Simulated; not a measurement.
Basis-set extrapolation for `CC1(O)[SiH2]S1` (PBE0-D4/def2-TZVP geometry, frozen core). Multiplicity 1, RHF reference.

```tsv
	def2-TZVPP	def2-QZVPP
HF	-840.622560	-840.649780
MP2 correlation	-0.878319	-0.944872
CCSD(T) correlation	-0.962969	not run
```

Energies in hartree. Use E(X) = E(∞) + A·exp(−7.88·√X) for Hartree–Fock and E(X) = E(∞) + B·X^(−2.97) for correlation, with X = 3 and 4, and add CCSD(T) minus MP2 of the smaller set to the MP2 limit.

Q: What is the CCSD(T) energy at the basis-set limit?

A: HF limit: -840.649780 + (-0.027220) × 0.13774 = -840.65353. MP2 limit: -0.944872 + (-0.066553) × 0.74074 = -0.99417. Higher-order term: -0.962969 − (-0.878319) = -0.08465. Total: -841.73235 hartree, 4.00 eV below CCSD(T)/def2-TZVPP.

Wall-clock time of a run on this molecule: PBE0-D4/def2-TZVP vibrational analysis, 2.3 min. It ran on 4 threads of Arm Neoverse V2. Shared host; development build.
